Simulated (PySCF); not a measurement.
H2Be, triplet, geometry from GFN2-xTB (such geometries of metal compounds can be far from the true shape) (a higher spin typed on purpose: for a closed-shell molecule this is an excited state).

Here is a job for PySCF.
```python
from pyscf import gto, scf, dft

mol = gto.M(
    atom='''
Be   -0.05315013    0.26940729    0.24031424
H     0.48591557   -1.04044807    0.16569329
H    -0.27331505   -0.03718111   -1.12695024
''',
    basis='cc-pvdz',
    spin=2,
    verbose=4,
    symmetry=True,
)

mf = dft.UKS(mol)
mf.xc = 'm062x'
mf.kernel()
mf.analyze()
```

### Question
Estimate the HOMO energy that M062X/cc-pVDZ run with PySCF returns for this input.

### Answer
-5.85 eV

### Question
Predict the nuclear repulsion energy from M062X/cc-pVDZ.

### Answer
3.2780 Eh

### Question
What is the computed <S^2> (M062X/cc-pVDZ)?

### Answer
2.005

### Question
Estimate the dipole moment that M062X/cc-pVDZ returns for this input.

### Answer
1.15 D

These values belong to the state on which the SCF converged, which isn't shown to be the lowest.
